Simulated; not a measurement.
Geometry optimisation, DFT PBE-D3(BJ), scalar-relativistic, plane waves, PAW.

input.yaml

```yaml
accuracy: low
crystal:
  lattice:
    - [8.617739, 0.0, 0.0]
    - [0.0, 8.617739, 0.0]
    - [0.0, 0.0, 8.617739]
  atoms:
    - { symbol: O, position: [0.6535988, 0.5436654, 0.5239724] }
    - { symbol: C, position: [0.6575196, 0.5255326, 0.3917828] }
    - { symbol: O, position: [0.4238619, 0.0732006, 0.7264244] }
    - { symbol: C, position: [0.421903, 0.1923762, 0.6663278] }
    - { symbol: O, position: [0.3051545, 0.3789669, 0.3166976] }
    - { symbol: C, position: [0.389877, 0.4218566, 0.2228847] }
    - { symbol: O, position: [0.7454275, 0.4224014, 0.1111962] }
    - { symbol: C, position: [0.8538142, 0.4902263, 0.1495419] }
    - { symbol: O, position: [0.5188987, 0.7585368, 0.1082003] }
    - { symbol: C, position: [0.4106775, 0.7763893, 0.0321232] }
    - { symbol: C, position: [0.1921121, 0.6455817, 0.3643266] }
    - { symbol: C, position: [0.2991315, 0.7362519, 0.3487879] }
    - { symbol: H, position: [0.3929291, 0.8157202, 0.3351689] }
    - { symbol: H, position: [0.0983145, 0.5661134, 0.3779456] }
    - { symbol: C, position: [0.873268, 0.2059128, 0.65499] }
    - { symbol: C, position: [0.8118768, 0.2260209, 0.5295211] }
    - { symbol: H, position: [0.7580701, 0.2436448, 0.4195532] }
    - { symbol: H, position: [0.9270747, 0.1882889, 0.7649579] }
    - { symbol: C, position: [0.209929, 0.0073734, 0.9184704] }
    - { symbol: C, position: [0.1916896, 0.146981, 0.9280979] }
    - { symbol: H, position: [0.1757036, 0.2693409, 0.936536] }
    - { symbol: H, position: [0.225915, -0.1149865, 0.9100323] }
    - { symbol: C, position: [0.0946185, 0.5992028, 1.0027502] }
    - { symbol: C, position: [0.0859641, 0.6760726, 0.8847171] }
    - { symbol: H, position: [0.0783789, 0.7434455, 0.7812664] }
    - { symbol: H, position: [0.1022037, 0.5318299, 1.1062009] }
    - { symbol: C, position: [0.6816656, 0.9905616, 0.3736795] }
    - { symbol: C, position: [0.6813638, 0.9905317, 0.232557] }
    - { symbol: H, position: [0.6810992, 0.9905055, 0.1088694] }
    - { symbol: H, position: [0.6819302, 0.9905878, 0.4973672] }
basis:
  ecutwfc: 420.0
kpoints:
  mp_grid: { grid: [1, 1, 1] }
hamiltonian:
  xc: pbe
  dispersion: d3bj
scf:
  occupations: { method: fermi_dirac, width: 0.02 }
  lower_state_search: "off"
relax:
  f_tol: 0.3
  max_steps: 15
  adjacent_minimum: "off"
```

Command:

```bash
$ dft run input.yaml --threads 1 --pin off --max-ram 3072MiB --backend cpu --events-out ev --progress --plain --runs-dir out
```

Where does it end, and by what steps?

The run ended unconverged. The force dipped under the threshold on the way, but the program's further checks kept it going. Limits of this set-up: coarse k mesh, low accuracy level. After 14 steps the energy has fallen by 2.468 eV; O9 moved furthest, 1.32 Å.

```csv
step,energy less start (eV),largest force component (eV/Å),accepted
0,0.0000,2.410,yes
1,-1.0220,2.624,yes
2,-1.5166,3.266,yes
3,-1.8368,2.152,yes
4,-2.0437,1.073,yes
5,-2.1707,0.533,yes
6,-2.2908,0.326,yes
7,-2.1981,2.889,no
8,-2.3239,0.280,yes
9,-2.3498,0.850,yes
10,-2.3890,0.544,yes
11,-2.3827,1.961,no
12,-2.4085,0.434,yes
13,-2.4308,0.674,yes
14,-2.4685,0.780,yes
```

```xyz
30
Lattice="8.6177 0.0000 0.0000 0.0000 8.6177 0.0000 0.0000 0.0000 8.6177" Properties=species:S:1:pos:R:3
O 5.464 5.550 5.090
C 5.331 4.772 4.271
O 4.406 0.920 6.024
C 4.079 2.003 6.103
O 2.854 2.287 3.081
C 3.243 2.866 2.184
O 6.557 2.996 0.111
C 7.158 3.343 1.019
O 4.690 5.576 0.056
C 4.305 6.467 -0.541
C 1.160 5.349 3.593
C 1.939 6.256 3.403
H 2.635 7.057 3.228
H 0.480 4.531 3.753
C 8.022 2.078 5.492
C 7.482 2.286 4.431
H 6.997 2.446 3.488
H 8.516 1.872 6.425
C 1.396 0.569 8.291
C 1.503 1.775 8.294
H 1.600 2.846 8.271
H 1.308 -0.505 8.266
C 1.042 5.474 8.516
C 1.036 5.507 7.304
H 1.053 5.549 6.227
H 1.063 5.472 9.595
C 5.621 8.418 2.966
C 5.414 8.669 1.802
H 5.236 8.895 0.768
H 5.818 8.220 4.003
```

Run time: 63 s on 1 thread of Arm Neoverse V1, on a shared host, peak memory 0.52 GiB.
